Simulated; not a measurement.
Values are calculated unless marked as measured or tabulated.
Hg4+, configuration [Xe] 4f13 5d9 (not the ground configuration).

Level of theory: scalar-relativistic Kohn-Sham, LDA (Slater exchange, Perdew-Wang correlation), spin-polarised, spherical densities, finite nucleus; open shells are filled with parallel spins first (spin-orbit coupling, left out, can overturn this in heavy ions); Fermi nuclear charge, rms radius 5.4648 fm (a radial shooting solver on a logarithmic mesh with Libxc functionals).

Energy parts (hartree):
part                       energy
total                 -19599.4973
kinetic                21983.4727
electron-nucleus      -48650.9637
Hartree                 7425.0321
exchange-correlation    -357.0384

Orbitals (lengths in bohr, moments of r in powers of bohr):
1s up: occ. 1; eigenvalue (hartree) -3055.148; <r> 0.01660; <r^4> 4.004e-07; <r^2> 0.0003814
1s down: occ. 1; eigenvalue (hartree) -3055.148; <r> 0.01660; <r^4> 4.004e-07; <r^2> 0.0003814
2s up: occ. 1; eigenvalue (hartree) -543.5876; <r> 0.06998; <r^4> 0.00005839; <r^2> 0.005805
2s down: occ. 1; eigenvalue (hartree) -543.5823; <r> 0.06998; <r^4> 0.00005838; <r^2> 0.005805
2p up: occ. 3; eigenvalue (hartree) -469.4536; <r> 0.06330; <r^4> 0.00004766; <r^2> 0.004901
2p down: occ. 3; eigenvalue (hartree) -469.4491; <r> 0.06330; <r^4> 0.00004765; <r^2> 0.004901
3s up: occ. 1; eigenvalue (hartree) -130.9330; <r> 0.1809; <r^4> 0.002107; <r^2> 0.03741
3s down: occ. 1; eigenvalue (hartree) -130.9010; <r> 0.1808; <r^4> 0.002106; <r^2> 0.03740
3p up: occ. 3; eigenvalue (hartree) -109.5037; <r> 0.1823; <r^4> 0.002323; <r^2> 0.03852
3p down: occ. 3; eigenvalue (hartree) -109.4711; <r> 0.1822; <r^4> 0.002322; <r^2> 0.03851
3d up: occ. 5; eigenvalue (hartree) -86.85898; <r> 0.1651; <r^4> 0.001784; <r^2> 0.03190
3d down: occ. 5; eigenvalue (hartree) -86.83219; <r> 0.1651; <r^4> 0.001783; <r^2> 0.03189
4s up: occ. 1; eigenvalue (hartree) -30.64219; <r> 0.3986; <r^4> 0.04633; <r^2> 0.1793
4s down: occ. 1; eigenvalue (hartree) -30.59017; <r> 0.3987; <r^4> 0.04636; <r^2> 0.1794
4p up: occ. 3; eigenvalue (hartree) -23.58695; <r> 0.4243; <r^4> 0.06171; <r^2> 0.2045
4p down: occ. 3; eigenvalue (hartree) -23.53701; <r> 0.4244; <r^4> 0.06176; <r^2> 0.2046
4d up: occ. 5; eigenvalue (hartree) -15.20635; <r> 0.4465; <r^4> 0.08340; <r^2> 0.2301
4d down: occ. 5; eigenvalue (hartree) -15.15741; <r> 0.4466; <r^4> 0.08352; <r^2> 0.2302
5s up: occ. 1; eigenvalue (hartree) -6.40758; <r> 0.8859; <r^4> 1.111; <r^2> 0.8793
5s down: occ. 1; eigenvalue (hartree) -6.37151; <r> 0.8862; <r^4> 1.113; <r^2> 0.8800
4f up: occ. 7; eigenvalue (hartree) -5.91704; <r> 0.4733; <r^4> 0.1419; <r^2> 0.2687
4f down: occ. 6; eigenvalue (hartree) -5.86646; <r> 0.4737; <r^4> 0.1426; <r^2> 0.2692
5p up: occ. 3; eigenvalue (hartree) -4.44250; <r> 1.010; <r^4> 1.953; <r^2> 1.149
5p down: occ. 3; eigenvalue (hartree) -4.40778; <r> 1.011; <r^4> 1.962; <r^2> 1.151
5d up: occ. 5; eigenvalue (hartree) -2.20250; <r> 1.305; <r^4> 6.147; <r^2> 1.955
5d down: occ. 4; eigenvalue (hartree) -2.17224; <r> 1.310; <r^4> 6.263; <r^2> 1.970

The highest occupied level is 5d down at -59.110 eV. The electron density at the nucleus is 2.49e+06 e/bohr^3 (large components only).

The calculation behind this needed 0.27 s of wall time on one thread (processor not recorded).
